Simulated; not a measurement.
Results at the PBE0-D4/def2-TZVP geometry: LUMO energy (ωB97M-V/def2-TZVPP) 0.94 eV; LUMO energy (PBE0/def2-TZVPP) -0.74 eV; HOMO energy (PBE0/def2-TZVPP) -7.17 eV.

(1) Which molecule gave them?
A. `[F][Al]1[NH]C[S]1`
B. `F[CH]1[NH][Al]1[SH]`
C. `N=C(Cl)C=O`
D. `N[CH2][Al]([OH])[OH]`

Results:

(1) A. The others give `N[CH2][Al]([OH])[OH]`: 1.36, -0.11, -6.86; `N=C(Cl)C=O`: -0.35, -2.68, -8.30; `F[CH]1[NH][Al]1[SH]`: 0.40, -1.29, -6.83.

Wall times of runs on species here: PBE0-D4/def2-TZVP vibrational analysis (3 runs), 1.8 to 2.7 min each. They ran on 2 threads of various AMD EPYC and Arm Neoverse processors. Shared hosts; development build.
